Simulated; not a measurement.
Values are calculated unless marked as measured or tabulated.
Problem. The protactinium ion Pa8+ is in [Hg] 6p3. Level of theory: scalar-relativistic Kohn-Sham, LDA (Slater exchange, Perdew-Wang correlation), spin-polarised, spherical densities, finite nucleus; Fermi nuclear charge, rms radius of each element as measured or else 0.836 A^(1/3) + 0.57 fm (a radial shooting solver on a logarithmic mesh with Libxc functionals). Open shells are filled with parallel spins first. One electron is removed from 6p, 5p, 5d, 6s in turn, with full relaxation. Which removal costs least, and what does each cost?

Solution. 6p 117.90 eV; 6s 144.27 eV; 5d 204.68 eV; 5p 311.08 eV. The 6p electron leaves first.

Timing: 5 timed runs behind this took 0.37 to 0.38 s of wall time each (median 0.37 s), on one thread (processor not recorded).
